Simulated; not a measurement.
Ionisation ladder of thulium, from Tm22+ to Tm43+. Each ion is in the ground configuration listed by NIST, and IE = E(next ion) - E(this ion). Calculated with a radial shooting solver on a logarithmic mesh with Libxc functionals: non-relativistic Kohn-Sham, TPSS, spin-polarised, spherical densities, point nucleus; open shells are filled with parallel spins first (spin-orbit coupling, left out, can overturn this in heavy ions); meta-GGA in the generalised Kohn-Sham scheme; relativity is left out, which matters for an element this heavy.

Tm22+: configuration [Kr] 4d10 4f1; IE, Delta-SCF (eV) 617.27; -e(HOMO) (eV) 595.67; HOMO 4f up; IE, NIST (eV) 603; kind theory; error (eV) +14.3
Tm23+: configuration [Kr] 4d10; IE, Delta-SCF (eV) 832.17; -e(HOMO) (eV) 810.87; HOMO 4d; IE, NIST (eV) 825; kind theory; error (eV) +7.2
Tm24+: configuration [Kr] 4d9; IE, Delta-SCF (eV) 875.09; -e(HOMO) (eV) 853.55; HOMO 4d down; IE, NIST (eV) 866; kind theory; error (eV) +9.1
Tm25+: configuration [Kr] 4d8; IE, Delta-SCF (eV) 918.47; -e(HOMO) (eV) 896.71; HOMO 4d down; IE, NIST (eV) 911; kind theory; error (eV) +7.5
Tm26+: configuration [Kr] 4d7; IE, Delta-SCF (eV) 962.24; -e(HOMO) (eV) 940.29; HOMO 4d down; IE, NIST (eV) 958; kind theory; error (eV) +4.2
Tm27+: configuration [Kr] 4d6; IE, Delta-SCF (eV) 1006.4; -e(HOMO) (eV) 984.25; HOMO 4d down; IE, NIST (eV) 1004; kind theory; error (eV) +2.4
Tm28+: configuration [Kr] 4d5; IE, Delta-SCF (eV) 1063.6; -e(HOMO) (eV) 1040.7; HOMO 4d up; IE, NIST (eV) 1050; kind theory; error (eV) +13.6
Tm29+: configuration [Kr] 4d4; IE, Delta-SCF (eV) 1109.8; -e(HOMO) (eV) 1086.6; HOMO 4d up; IE, NIST (eV) 1110; kind theory; error (eV) -0.2
Tm30+: configuration [Kr] 4d3; IE, Delta-SCF (eV) 1156.4; -e(HOMO) (eV) 1133.0; HOMO 4d up; IE, NIST (eV) 1157; kind theory; error (eV) -0.6
Tm31+: configuration [Kr] 4d2; IE, Delta-SCF (eV) 1203.3; -e(HOMO) (eV) 1179.8; HOMO 4d up; IE, NIST (eV) 1207; kind theory; error (eV) -3.7
Tm32+: configuration [Kr] 4d1; IE, Delta-SCF (eV) 1250.6; -e(HOMO) (eV) 1226.9; HOMO 4d up; IE, NIST (eV) 1255; kind theory; error (eV) -4.4
Tm33+: configuration [Kr]; IE, Delta-SCF (eV) 1432.4; -e(HOMO) (eV) 1409.3; HOMO 4p; IE, NIST (eV) 1442; kind theory; error (eV) -9.6
Tm34+: configuration [Ar] 3d10 4s2 4p5; IE, Delta-SCF (eV) 1478.4; -e(HOMO) (eV) 1455.5; HOMO 4p down; IE, NIST (eV) 1490; kind theory; error (eV) -11.6
Tm35+: configuration [Ar] 3d10 4s2 4p4; IE, Delta-SCF (eV) 1523.6; -e(HOMO) (eV) 1501.2; HOMO 4p down; IE, NIST (eV) 1542; kind theory; error (eV) -18.4
Tm36+: configuration [Ar] 3d10 4s2 4p3; IE, Delta-SCF (eV) 1584.6; -e(HOMO) (eV) 1560.8; HOMO 4p up; IE, NIST (eV) 1591; kind theory; error (eV) -6.4
Tm37+: configuration [Ar] 3d10 4s2 4p2; IE, Delta-SCF (eV) 1631.9; -e(HOMO) (eV) 1608.3; HOMO 4p up; IE, NIST (eV) 1706; kind theory; error (eV) -74.1
Tm38+: configuration [Ar] 3d10 4s2 4p1; IE, Delta-SCF (eV) 1678.3; -e(HOMO) (eV) 1655.3; HOMO 4p up; IE, NIST (eV) 1761; kind theory; error (eV) -82.7
Tm39+: configuration [Ar] 3d10 4s2; IE, Delta-SCF (eV) 1798.5; -e(HOMO) (eV) 1776.4; HOMO 4s; IE, NIST (eV) 1889; kind theory; error (eV) -90.5
Tm40+: configuration [Ar] 3d10 4s1; IE, Delta-SCF (eV) 1850.7; -e(HOMO) (eV) 1828.4; HOMO 4s up; IE, NIST (eV) 1945; kind semi-emp.; error (eV) -94.5
Tm41+: configuration [Ar] 3d10; IE, Delta-SCF (eV) 3314.3; -e(HOMO) (eV) 3258.0; HOMO 3d; IE, NIST (eV) 3298; kind theory; error (eV) +16.3
Tm42+: configuration [Ar] 3d9; IE, Delta-SCF (eV) 3427.7; -e(HOMO) (eV) 3370.8; HOMO 3d down; IE, NIST (eV) 3409; kind theory; error (eV) +18.7
Tm43+: configuration [Ar] 3d8; IE, Delta-SCF (eV) 3542.1; -e(HOMO) (eV) 3484.7; HOMO 3d down; IE, NIST (eV) 3528; kind theory; error (eV) +14.1

Reference values: NIST Atomic Spectra Database (exp. = measured, semi-emp. = semi-empirical, theory = theoretical value adopted there). Errors are taken from the NIST values before rounding. The ionisation energy per charge of the ion left behind rises most, in proportion, at Tm41+ ([Ar] 3d10), from 45.139 to 78.913 eV. Relativity is left out here, which matters for elements this heavy. Open shells are spherical and high-spin; term and fine-structure splittings are not resolved.

Cost: 23 timed runs behind this took 0.11 to 0.17 s of wall time each (median 0.15 s), on one thread (processor not recorded).
